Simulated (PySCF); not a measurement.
Someone meant to run PySCF with R2SCAN/def2-SV(P) on CH$_{4}$N, charge -1, singlet, geometry from GFN2-xTB (a state made from the parent by changing its charge) (in this run its highest filled SCF level lies above zero, so its values depend strongly on the basis, on diffuse functions most of all).

The PySCF input:
```python
from pyscf import gto, scf, dft

mol = gto.M(
    atom='''
C    -0.55009148    0.13763145    0.11693591
N     0.70591414   -0.29093378   -0.23103345
H    -0.83922377    0.17135556    1.26181893
H    -0.66371449    0.03705456    0.04971109
H    -0.89147856    1.21833411   -0.21627359
H     1.39743039    0.35393926    0.20130295
''',
    basis='def2-sv(p)',
    charge=-1,
    verbose=4,
)

mf = dft.RKS(mol)
mf.xc = 'r2scan'
mf.kernel()
```

Output, abridged:

```
PySCF version 2.14.0

[INPUT] verbose = 4
[INPUT] num. atoms = 6
[INPUT] num. electrons = 18
[INPUT] charge = -1
[INPUT] spin (= nelec alpha-beta = 2S) = 0
[INPUT] symmetry False subgroup None
[INPUT] Mole.unit = angstrom
[INPUT] Symbol           X                Y                Z      unit          X                Y                Z       unit  Magmom
[INPUT]  1 C     -0.550091480000   0.137631450000   0.116935910000 AA   -1.039522240657   0.260085746627   0.220976844027 Bohr   0.0
[INPUT]  2 N      0.705914140000  -0.290933780000  -0.231033450000 AA    1.333984392058  -0.549785164584  -0.436589946113 Bohr   0.0
[INPUT]  3 H     -0.839223770000   0.171355560000   1.261818930000 AA   -1.585903082525   0.323815078321   2.384492196492 Bohr   0.0
[INPUT]  4 H     -0.663714490000   0.037054560000   0.049711090000 AA   -1.254238611005   0.070022970066   0.093940345454 Bohr   0.0
[INPUT]  5 H     -0.891478560000   1.218334110000  -0.216273590000 AA   -1.684650324322   2.302317796116  -0.408697853076 Bohr   0.0
[INPUT]  6 H      1.397430390000   0.353939260000   0.201302950000 AA    2.640760715244   0.668848266131   0.380407443567 Bohr   0.0

nuclear repulsion = 53.6684955173911
number of shells = 20
number of NR pGTOs = 64
number of NR cGTOs = 36
basis = def2-sv(p)
ecp = {}

******** <class 'pyscf.dft.rks.RKS'> ********
method = RKS
initial guess = minao
damping factor = 0
level_shift factor = 0
DIIS = <class 'pyscf.scf.diis.CDIIS'>
diis_start_cycle = 1
diis_space = 8
diis_damp = 0
SCF conv_tol = 1e-09
SCF conv_tol_grad = None
SCF max_cycles = 50
direct_scf = True
direct_scf_tol = 1e-13
XC library pyscf.dft.libxc version 7.1.2
    S. Lehtola, C. Steigemann, M. J. T. Oliveira, and M. A. L. Marques,  SoftwareX 7, 1–5 (2018)
XC functionals = r2scan
    J. W. Furness, A. D. Kaplan, J. Ning, J. P. Perdew, and J. Sun,  J. Phys. Chem. Lett. 11, 8208–8215 (2020)
    J. W. Furness, A. D. Kaplan, J. Ning, J. P. Perdew, and J. Sun,  J. Phys. Chem. Lett. 11, 9248–9248 (2020)
    J. W. Furness, A. D. Kaplan, J. Ning, J. P. Perdew, and J. Sun,  J. Phys. Chem. Lett. 11, 8208–8215 (2020)
    J. W. Furness, A. D. Kaplan, J. Ning, J. P. Perdew, and J. Sun,  J. Phys. Chem. Lett. 11, 9248–9248 (2020)
radial grids:
    Treutler-Ahlrichs [JCP 102, 346 (1995); DOI:10.1063/1.469408] (M4) radial grids

becke partition: Becke, JCP 88, 2547 (1988); DOI:10.1063/1.454033
pruning grids: <function nwchem_prune>
grids dens level: 3
symmetrized grids: False
atomic radii adjust function: <function treutler_atomic_radii_adjust>
small_rho_cutoff = 0
Set gradient conv threshold to 3.16228e-05
Initial guess from minao.
tot grids = 67256
init E= -86.9625130911576
  HOMO = -0.255176119174187  LUMO = -0.0193507844067549  gap/eV = 6.41713
cycle= 1 E= -84.8596966722832  delta_E=  2.1  |g|= 1.19  |ddm|= 9.63
  HOMO = 0.360087210163795  LUMO = 0.380796531663972  gap/eV = 0.56353
cycle= 2 E= -83.8744807916841  delta_E= 0.985  |g|= 2.12  |ddm|= 72.4
  HOMO = 0.0998113958406037  LUMO = 0.273075097717706  gap/eV = 4.71475
cycle= 3 E= -85.2434738009139  delta_E= -1.37  |g|= 0.328  |ddm|= 70.4
  HOMO = 0.165306062021356  LUMO = 0.255594139315462  gap/eV = 2.45686
cycle= 4 E= -85.2520844604799  delta_E= -0.00861  |g|= 0.288  |ddm|= 2.71
  HOMO = 0.146509984365669  LUMO = 0.258134113386985  gap/eV = 3.03745
cycle= 5 E= -85.2715331110709  delta_E= -0.0194  |g|= 0.0205  |ddm|= 0.944
  HOMO = 0.14234144974658  LUMO = 0.253605852720675  gap/eV = 3.02766
cycle= 6 E= -85.2716371176677  delta_E= -0.000104  |g|= 0.00472  |ddm|= 0.16
  HOMO = 0.141588796891769  LUMO = 0.253139897589851  gap/eV = 3.03546
cycle= 7 E= -85.2716432047205  delta_E= -6.09e-06  |g|= 0.000764  |ddm|= 0.03
  HOMO = 0.141421355704288  LUMO = 0.252954845984949  gap/eV = 3.03498
cycle= 8 E= -85.2716433312089  delta_E= -1.26e-07  |g|= 0.000188  |ddm|= 0.00855
  HOMO = 0.141387194859087  LUMO = 0.252941382893829  gap/eV = 3.03554
cycle= 9 E= -85.2716433431722  delta_E= -1.2e-08  |g|= 2.12e-05  |ddm|= 0.00192
  HOMO = 0.141385818976864  LUMO = 0.252938488408358  gap/eV = 3.03550
cycle= 10 E= -85.271643343316  delta_E= -1.44e-10  |g|= 3.22e-06  |ddm|= 0.000303
  HOMO = 0.141385456217864  LUMO = 0.2529381504137  gap/eV = 3.03550
Extra cycle  E= -85.2716433433176  delta_E= -1.59e-12  |g|= 2.46e-06  |ddm|= 6.26e-05
converged SCF energy = -85.2716433433176
```

Question: Find the mistake and give the fix.

Answer: Atom 4 was placed far too close to atom 1. The run ends without an error, but with the wrong result: -85.27164 Eh against -95.02249 Eh for the correct input (9.75 Eh). Signs: nuclear repulsion 53.67 Eh in place of 36.31 Eh. Mend: move it back to a bonding distance.
```diff
-H    -0.66371449    0.03705456    0.04971109
+H    -1.30757821   -0.53288115   -0.33122954
```
